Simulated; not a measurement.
Input:

Input:
```yaml
crystal:
  periodic: [false, false, false]
  atoms:
    - {symbol: Cu, position_ang: [-0.00000000, -0.00000000, -0.05332008]}
    - {symbol: H, position_ang: [0.00000000, 0.00000000, 1.54628228]}
basis:
  gaussian:
    orbitals: def2-SVPD
total_charge: -1
magnetization: {spin_polarized: true, initial_magnetization: 1}
correlation: {method: ccsd_t, electrons: outside_noble_gas}
```

**Question.** Which total energy does the run end on?

**Answer.** -1639.55848 Eh (CCSD(T)/def2-SVPD). The basis has 42 functions.
